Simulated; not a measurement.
Which isomer of C2H5BF2O gives these data?

These gas-phase data were calculated for one isomer of C2H5BF2O at PBE0-D4/def2-SVP (harmonic, unscaled wavenumbers; equilibrium rotational constants with average atomic masses):

- rotational constants: 7.017, 2.356, 2.026 GHz
- all wavenumbers above 1500 cm⁻¹: 3192, 3189, 3085, 3080, 2689

Candidates:

(1) `C[C@H](F)OBF`, a singlet
(2) `CCOB(F)F`, a singlet

**Question.** Assign the data to one candidate and say why.

**Answer.** Candidate (1). The band at 2689 cm⁻¹ lies where the B–H stretch is expected; (2) has no mode between 2350 and 2900 cm⁻¹.

The same quantities for all candidates:

```tsv
	rotational constants (GHz)	wavenumbers above 1500 cm⁻¹	E above the lowest, PBE0-D4/def2-SVP (kcal/mol)
(1)	7.017, 2.356, 2.026	3192, 3189, 3085, 3080, 2689	43.1
(2)	7.069, 2.217, 1.931	3170, 3165, 3134, 3073, 3063, 1558	0.0
```

Harmonic stretches to hydrogen usually lie a few per cent above observed fundamentals. Each candidate is one conformer. Programs: an electronic-structure code.

Cost: 4 timed runs behind this (inputs of 11 atoms) took 23 to 88 s of wall time each, on 2 threads of Intel Xeon 6975P-C (Granite Rapids). The hosts were shared with other jobs. The program was a development build.
